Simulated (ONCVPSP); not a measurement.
# Hardness and transferability of assorted potentials

Generated with ld1.x 7.5 (TM, RRKJ, ultrasoft, PAW), atompaw 4.2 or ONCVPSP 4.0.1. The cutoff is in Ry: for ld1.x and atompaw files where the sum of valence levels is converged to 10 mRy in a Bessel basis, for ONCV files where the hardest occupied wave has 1 mHa per electron of residual kinetic energy. The error is the largest all-electron minus pseudo excitation energy over each file’s own test configurations (ionisations up to +4, promotions, holes and added fractions of an electron), all of which were solved. The labels leave out finer settings (local radius, basis sizes, second energies), which also bear on the numbers. Spin-polarised tests are not counted. The rows are a selection from randomly drawn settings: files with unsolved tests, undetermined cutoffs or missed reference levels are left out.

A true bound ghost makes a file unfit for plane-wave use even where its test errors are small: the radial tests pick states by their node count and pass the ghost by.

| element | potential | cutoff (Ry) | largest error (meV) | bound ghosts |
| --- | --- | --- | --- | --- |
| H | ONCV, PBE, scalar-relativistic, rc 1.40/1.50 (sp), local smoothed, core correction no, reference 1s0.75, qcut 8/4.4, projectors 2/2 | 28 | +0.9 | none |
| C | ONCV, PBE, scalar-relativistic, rc 1.00/0.95 (sp), local smoothed, core correction yes, reference 2s2, qcut 7.2/6.9, projectors 2/2 | 43 | +178 | none |
| Ti | ONCV, PBE, scalar-relativistic, rc 2.40/2.45/2.10 (spd), local d, core correction no, reference 3d2 4s2, qcut 2.8/4/8.7, projectors 2/1/0 | 49 | +490 | s, p |
| Se | ONCV, PW91, fully relativistic, rc 0.90/0.95/1.05 (spd), local smoothed, core correction yes, reference 3s2 3p6 3d10 4s2 4p4, qcut 12.9/16.1/15.9, projectors 2/2/2 | 201 | +6.1 | none |
| Lu | ONCV, LDA (Perdew-Zunger), scalar-relativistic, rc 3.20/3.20/2.45/1.15 (spdf), local smoothed, core correction yes, reference 4f14 5d1 6s1 6p1, qcut 1.9/2.1/5.7/15.2, projectors 3/3/2/1 | 199 | -19 | s |
| Hf | ONCV, PBEsol, scalar-relativistic, rc 1.70/2.10/3.30/3.45 (spdf), local smoothed, core correction yes, reference 5s2 5p6 5d3 6s1, qcut 5.8/6.8/5.7/3.1, projectors 2/2/2/2 | 29 | +6.9 | none |
| Pb | ONCV, LDA (Perdew-Zunger), scalar-relativistic, rc 2.10/2.40/1.35 (spd), local d, core correction no, reference 5d10 6s2 6p1, qcut 2.9/3.9/6.1, projectors 3/2/0 | 114 | -35 | none |
| Pu | ONCV, PBEsol, scalar-relativistic, rc 2.55/1.80/3.10/1.85 (spdf), local smoothed, core correction no, reference 5f5.5 6s2 6p6 6d0.5 7s2, qcut 4.9/3.1/3.1/8.3, projectors 2/3/2/3 | 111 | +29 | none |

Question: Fill in the row for Ti: ONCV, PBE, scalar-relativistic, rc 2.00/1.50/1.30 (spd), local d, core correction yes, reference 3s2 3p6 3d2 4s2, qcut 6.3/7.7/8.6, projectors 3/1/0.

Answer: cutoff 71 Ry, largest error +16 meV, bound ghosts: none.

Time and hardware: 9 timed runs behind this took 2.4 to 8.2 s of wall time each (median 3.7 s), on one thread (processor not recorded).
